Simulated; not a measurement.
`[CH3][AlH][NH][SiH2]Cl` + `C[N]=[W]([OH])(=[N]C)[O]C` → `C[N]=[W](=[N]C)([O]C)[O]C` + `[AlH2][NH][SiH2]Cl`  (substitution at a C–Al bond)

Program: an electronic-structure code. Geometries: PBE0-D4/def2-TZVP. ΔE: electronic, gas phase. CCSD(T)/CBS is the MP2 limit (def2-TZVPP, def2-QZVPP) plus CCSD(T) − MP2 in def2-TZVPP, frozen cores. Elements past krypton have def2 core potentials. For W outer-core shells are correlated without core-valence functions, which leaves a few kJ/mol of doubt a bond. Each species was taken in one conformer, which may not be the lowest.

```json
{"species": "`[CH3][AlH][NH][SiH2]Cl`", "CCSD(T)/CBS(def2) energy (Eh)": "-1087.96509"}
{"species": "`C[N]=[W]([OH])(=[N]C)[O]C`", "CCSD(T)/CBS(def2) energy (Eh)": "-446.99539"}
{"species": "`C[N]=[W](=[N]C)([O]C)[O]C`", "CCSD(T)/CBS(def2) energy (Eh)": "-486.23677"}
{"species": "`[AlH2][NH][SiH2]Cl`", "CCSD(T)/CBS(def2) energy (Eh)": "-1048.68684"}
```

Task: Work out ΔE.

Result: ΔE = (-486.23677) + (-1048.68684) − (-1087.96509) − (-446.99539) = 0.03687 Eh = +96.8 kJ/mol.

Largest T1 diagnostic among the species: 0.018.

In def2-TZVPP, CCSD(T) changes the Hartree–Fock value by +11.4 kJ/mol (the triples alone add −0.2 kJ/mol) and MP2 changes it by +16.5 kJ/mol.

Wall-clock times of runs on species here (9 to 21 atoms): PBE0-D4/def2-TZVPP single point (4 runs), 4.1 to 13 s each on 2 to 4 threads, plus one NVIDIA H100 GPU for 2 of the runs; PBE0-D4/def2-TZVP vibrational analysis, 2.3 min on 2 threads. They ran on various AMD EPYC and Arm Neoverse processors. The hosts and some GPUs were shared, and the program was a development build.
